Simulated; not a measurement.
Consider the formal loss of a carbene: `C[NH][AlH][SiH3]` → `[CH2]` (triplet) + `[NH2][AlH][SiH3]`.

Calculated with an electronic-structure code (gas phase, PBE0-D4/def2-TZVP geometries, no zero-point term in ΔE). CCSD(T)/CBS adds triple-zeta CCSD(T) − MP2 to the extrapolated MP2 energy (def2 sets, frozen cores). This one scheme is used for every species. Triplets are unrestricted, without spin–orbit coupling. Each species was taken in one conformer, which may not be the lowest.

```
           species  CCSD(T)/CBS(def2) energy (Eh)
`C[NH][AlH][SiH3]`                     -628.67306
 `[CH2]` (triplet)                      -39.09499
`[NH2][AlH][SiH3]`                     -589.42853
```

(1) Work out ΔE.

(2) What do rigid-rotor, harmonic-oscillator terms from PBE0-D4/def2-TZVP frequencies (298.15 K, 1 bar) make of the CCSD(T)/CBS value? (Estimate.)

Largest T1 diagnostic among the species: 0.013.

Results:

(1) ΔE = (-39.09499) + (-589.42853) − (-628.67306) = 0.14954 Eh = +93.8 kcal/mol.

(2) The calculation gave: ΔZPE = -7.2 kcal/mol, ΔH = +88.2 kcal/mol, ΔS = 160 J/(mol·K), ΔG = +76.8 kcal/mol. Open shells count their whole term as degenerate. Modes under 50 cm⁻¹ make the entropy rough.

In def2-TZVPP, CCSD(T) changes the Hartree–Fock value by +32.4 kcal/mol (the triples alone add +2.7 kcal/mol) and MP2 changes it by +34.8 kcal/mol. At CCSD(T), def2-SVP lies −1.5 kcal/mol from the extrapolated value and def2-TZVPP −2.2 kcal/mol. From r2SCAN to r2SCAN0 (25 % exact exchange), in def2-TZVPP and without D4, ΔE moves by −1.2 kcal/mol.

Wall times of runs on species here (3 to 12 atoms): CCSD(T)/def2-SVP single point (3 runs), 0.46 to 2.6 s each; PBE0-D4/def2-TZVPP single point (3 runs), 0.5 to 3.6 s each; PBE0-D4/def2-TZVP relaxation (3 runs), 2.4 to 68 s each; CCSD(T)/def2-TZVPP single point (3 runs), 1 to 64 s each; PBE0-D4/def2-TZVP vibrational analysis (3 runs), 1.9 s to 2.3 min each. They ran on 2 to 4 threads of various AMD EPYC and Intel Xeon processors. The hosts were shared, and the program was a development build.
